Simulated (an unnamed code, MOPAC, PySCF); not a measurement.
H2 (SMILES [H][H]) and C3H6O (SMILES CC(C)=O) are pulled apart as rigid monomers along the line of their centres of mass, from the B3LYP-D3(BJ)/def2-TZVP minimum. Starting geometry (charge 0, multiplicity 1):
```xyz
12

H     -0.348    -0.232    -0.370
H     -0.255    -0.432     0.342
C      0.478    -0.277     5.142
C      0.288     0.022     3.672
C      0.350     1.478     3.267
O      0.097    -0.857     2.864
H      1.469     0.053     5.464
H     -0.250     0.278     5.739
H      0.370    -1.343     5.323
H      0.252     1.574     2.189
H     -0.452     2.035     3.759
H      1.292     1.924     3.596
```

Interaction energies with rigid monomers; basis-set methods are counterpoise corrected unless marked otherwise.

Rows in 3-21G, STO-3G carry no dispersion term and start afresh at each structure. The state that PM3, PM7 reach isn't checked; PM7 holds dispersion and hydrogen-bond terms.

Programs: unnamed code; MOPAC for PM3, PM7 (differences of heats of formation); PySCF for 3-21G rows, STO-3G rows. Each number belongs to the level named beside it.

```tsv
H2···O6 (Å)	PM3 (kcal/mol)	PM7 (kcal/mol)	HF/STO-3G (no counterpoise) (kcal/mol)	HF/3-21G (no counterpoise) (kcal/mol)	HF/aug-cc-pVDZ (kcal/mol)
2.33	0.69	-0.05	-0.14	-1.65	0.58
2.58	0.02	-0.20	-0.25	-1.70	-0.08
2.96	-0.08	-0.18	-0.20	-1.06	-0.32
3.59	-0.03	-0.15	-0.10	-0.28	-0.24
4.60	-0.01	-0.07	(withheld)	-0.07	(withheld)
```

Complete the blanks.


- 4.60, HF/aug-cc-pVDZ (kcal/mol): -0.11
- 4.60, HF/STO-3G (no counterpoise) (kcal/mol): -0.04
